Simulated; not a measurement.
Reactions of C2H5BBrF (`BCC(F)Br`).

Calculated with an electronic-structure code (gas phase, PBE0-D4/def2-TZVP geometries, no zero-point term in ΔE). CCSD(T)/CBS is the MP2 limit (def2-TZVPP, def2-QZVPP) plus CCSD(T) − MP2 in def2-TZVPP, frozen cores. This one scheme is used for every species. Double bonds are as drawn, so ΔE can hold a change between cis and trans. DFT in def2-TZVPP. Elements past krypton have def2 core potentials. For As, Br, I, Se outer-core shells are correlated without core-valence functions, which leaves a few kJ/mol of doubt a bond. Scalar relativity is left out up to krypton. Each species was taken in one conformer, which may not be the lowest.

```tsv
reaction	B2PLYP (eV)
`BCC(F)Br` + HCl → `FC(Cl)Br` + `BC`	0.44
`BCC(F)Br` + HI → `FC(Br)I` + `BC`	0.40
`BCC(F)Br` + `CSC=N` → `BN=CSC` + `CC(F)Br`	-1.30
`BCC(F)Br` + `C/N=C/O` → `BCO/C=N/C` + `FCBr`	0.64
`BCC(F)Br` + HCl → `BCC(F)Cl` + HBr	0.02
`BCC(F)Br` + `C=C[SiH2]N` → `BN[SiH2]C=C` + `CC(F)Br`	-1.51
`BCC(F)Br` + `BNC` → `BCN(B)C` + `FCBr`	0.54
`BCC(F)Br` + `CO[SiH2]N` → `BN[SiH2]OC` + `CC(F)Br`	-1.42
`BCC(F)Br` + `CC[SeH]` → `BC(C)[SeH]` + `CC(F)Br`	0.03
`BCC(F)Br` + arsine → `B[AsH2]` + `CC(F)Br`	-0.23
```

Question: Give the CCSD(T)/CBS values in the same order. (An estimate is asked.)

Answer: Computed: 0.51, 0.40, -1.20, 0.71, 0.03, -1.47, 0.54, -1.38, 0.01, -0.25 eV.

Largest T1 diagnostic: 0.015, for `BN=CSC`.

Wall times of runs on species here (2 to 14 atoms): PBE0-D4/def2-TZVPP single point (24 runs), 0.2 to 6.5 s each on 2 to 4 threads; CCSD(T)/def2-TZVPP single point (24 runs), 0.25 s to 4.9 min each on 2 to 4 threads, plus one NVIDIA H100 GPU for one of the runs. They ran on various AMD EPYC, Arm Neoverse and Intel Xeon processors (where recorded). Some hosts and some GPUs were shared, and the program was a development build.
